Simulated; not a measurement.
Steps of a relaxation of `S=C[CH2][GeH3]` with RKS PBE-D4/def2-SVP.

```sh
$ dft run in.yaml --threads 4 --pin off --events-out ev --progress --plain --max-ram 10444MiB
```

```yaml
crystal:
  periodic: [false, false, false]
  atoms:
    - {symbol: S, position_ang: [-1.590400, -0.035800, -1.786400]}
    - {symbol: C, position_ang: [-0.811600, 0.855400, -0.989500]}
    - {symbol: C, position_ang: [0.474700, 0.376800, -0.464300]}
    - {symbol: Ge, position_ang: [0.314800, -0.828900, 1.050000]}
    - {symbol: H, position_ang: [-1.077200, 1.895100, -0.887300]}
    - {symbol: H, position_ang: [1.096300, -0.117800, -1.245200]}
    - {symbol: H, position_ang: [1.120200, 1.248000, -0.084600]}
    - {symbol: H, position_ang: [-0.506300, -2.070700, 0.570200]}
    - {symbol: H, position_ang: [-0.558500, -0.097500, 2.205400]}
    - {symbol: H, position_ang: [1.621100, -1.275900, 1.634700]}
basis:
  gaussian: {orbitals: def2-SVP}
hamiltonian: {xc: pbe, dispersion: d4}
relax: {f_tol: 0.03, max_steps: 200}
```

Positions (Å) and forces (eV/Å) along the path, 9 of 9 steps:

```xyz
10
step=1 energy=-69494.7698 eV
S    -1.590   -0.036   -1.786   -8.940   -8.852   -8.360
C    -0.812    0.855   -0.990    7.381    6.824    6.258
C     0.475    0.377   -0.464    2.661    1.953    1.018
Ge    0.315   -0.829    1.050   -1.790   -0.119    0.828
H    -1.077    1.895   -0.887   -0.066    1.347    0.739
H     1.096   -0.118   -1.245   -0.303   -0.081    0.093
H     1.120    1.248   -0.085   -0.472   -0.670   -0.257
H    -0.506   -2.071    0.570    0.124    0.132    0.091
H    -0.558   -0.098    2.205    0.544   -0.380   -0.659
H     1.621   -1.276    1.635    0.859   -0.154    0.248
10
step=2 energy=-69496.0079 eV
S    -1.681   -0.077   -1.857   -3.284   -2.960   -3.174
C    -0.743    0.873   -1.102    2.130    2.924    3.948
C     0.531    0.403   -0.469    0.972    1.056   -0.354
Ge    0.261   -0.821    1.058   -0.403   -0.139    0.223
H    -1.149    1.876   -0.707    0.692   -0.555   -0.554
H     1.145   -0.158   -1.208   -0.096   -0.095    0.063
H     1.170    1.251   -0.095   -0.283   -0.286   -0.122
H    -0.535   -2.069    0.589    0.048    0.083   -0.022
H    -0.544   -0.089    2.168    0.020   -0.002   -0.041
H     1.629   -1.240    1.626    0.204   -0.025    0.033
10
step=3 energy=-69496.2380 eV
S    -1.720   -0.049   -2.016   -0.029   -0.043    0.476
C    -0.818    0.800   -0.934    0.844    1.530   -1.097
C     0.562    0.398   -0.455   -0.818    0.170   -0.061
Ge    0.267   -0.828    1.087    0.220   -0.207    0.086
H    -1.109    1.916   -0.756    0.198   -1.477    0.354
H     1.129   -0.161   -1.231   -0.209   -0.053    0.122
H     1.173    1.252   -0.097   -0.143    0.042    0.007
H    -0.524   -2.061    0.591    0.029    0.011   -0.001
H    -0.539   -0.085    2.173   -0.046    0.058    0.075
H     1.661   -1.233    1.641   -0.045   -0.030    0.039
10
step=4 energy=-69496.3463 eV
S    -1.726    0.047   -2.069   -0.229   -0.152   -0.188
C    -0.778    0.877   -1.036    0.593   -0.415    0.093
C     0.526    0.417   -0.475   -0.318   -0.136    0.028
Ge    0.287   -0.830    1.091   -0.192    0.209    0.273
H    -1.079    1.884   -0.698   -0.149    0.223    0.152
H     1.052   -0.318   -1.134    0.022    0.629   -0.132
H     1.114    1.311   -0.155    0.240   -0.489   -0.074
H    -0.454   -2.109    0.619    0.060    0.100   -0.079
H    -0.549   -0.136    2.199    0.012   -0.009    0.012
H     1.689   -1.196    1.660   -0.038    0.041   -0.086
10
step=5 energy=-69496.3955 eV
S    -1.753   -0.032   -1.996    0.326    0.226    0.050
C    -0.745    0.850   -1.038   -0.335   -0.013    0.552
C     0.571    0.401   -0.485   -0.327    0.157   -0.379
Ge    0.253   -0.800    1.093    0.111   -0.080   -0.109
H    -1.125    1.832   -0.618    0.299   -0.432   -0.286
H     1.125   -0.233   -1.218   -0.073    0.130    0.191
H     1.184    1.257   -0.136    0.061   -0.080   -0.057
H    -0.496   -2.047    0.562   -0.003    0.018    0.024
H    -0.582   -0.090    2.185   -0.012    0.064   -0.012
H     1.649   -1.190    1.654   -0.048    0.009    0.027
10
step=6 energy=-69496.4280 eV
S    -1.688    0.076   -2.151    0.299    0.256    0.365
C    -0.771    0.839   -1.009   -0.131   -0.225   -0.180
C     0.545    0.379   -0.498   -0.125   -0.053   -0.118
Ge    0.274   -0.801    1.110   -0.027    0.053   -0.110
H    -1.158    1.763   -0.520   -0.026   -0.057   -0.033
H     1.063   -0.256   -1.247    0.020    0.051    0.100
H     1.188    1.216   -0.156    0.002    0.005   -0.050
H    -0.476   -2.060    0.617   -0.003   -0.025    0.038
H    -0.564   -0.046    2.173    0.011   -0.005   -0.010
H     1.670   -1.160    1.685   -0.018   -0.001   -0.001
10
step=7 energy=-69496.4338 eV
S    -1.672    0.082   -2.151    0.052    0.083    0.107
C    -0.772    0.835   -1.003    0.004   -0.061   -0.098
C     0.544    0.380   -0.501   -0.015   -0.034   -0.028
Ge    0.271   -0.801    1.101   -0.026    0.037   -0.017
H    -1.163    1.756   -0.512   -0.038   -0.024    0.014
H     1.067   -0.251   -1.248    0.015    0.023    0.044
H     1.187    1.219   -0.162   -0.012   -0.020   -0.017
H    -0.482   -2.069    0.634    0.001    0.007    0.002
H    -0.561   -0.041    2.167    0.008   -0.005   -0.014
H     1.664   -1.162    1.679    0.012   -0.005    0.006
10
step=8 energy=-69496.4357 eV
S    -1.663    0.125   -2.186    0.016   -0.007    0.021
C    -0.774    0.828   -1.004    0.058   -0.018   -0.019
C     0.545    0.370   -0.508   -0.037   -0.039   -0.039
Ge    0.274   -0.797    1.104   -0.007    0.024   -0.024
H    -1.180    1.718   -0.474   -0.030    0.028    0.036
H     1.070   -0.258   -1.255    0.001    0.015    0.022
H     1.185    1.213   -0.173   -0.002   -0.008    0.003
H    -0.481   -2.069    0.653   -0.006   -0.004   -0.006
H    -0.558   -0.025    2.159   -0.001    0.005    0.004
H     1.665   -1.157    1.687    0.009    0.003    0.002
10
step=9 energy=-69496.4361 eV
S    -1.657    0.128   -2.191    0.001    0.001    0.002
C    -0.773    0.827   -1.003    0.001   -0.002    0.005
C     0.545    0.368   -0.511   -0.002   -0.003   -0.001
Ge    0.273   -0.795    1.102    0.000    0.010   -0.011
H    -1.187    1.708   -0.461    0.002   -0.006    0.001
H     1.074   -0.256   -1.259   -0.002   -0.002    0.006
H     1.185    1.210   -0.173    0.000   -0.002    0.004
H    -0.486   -2.068    0.658   -0.002    0.001   -0.006
H    -0.555   -0.018    2.157    0.000    0.003   -0.001
H     1.664   -1.155    1.685    0.001    0.002   -0.001
```

Hardware: 4 threads of a server CPU on a shared host. Wall time 9 s, peak host memory 0.18 GiB.
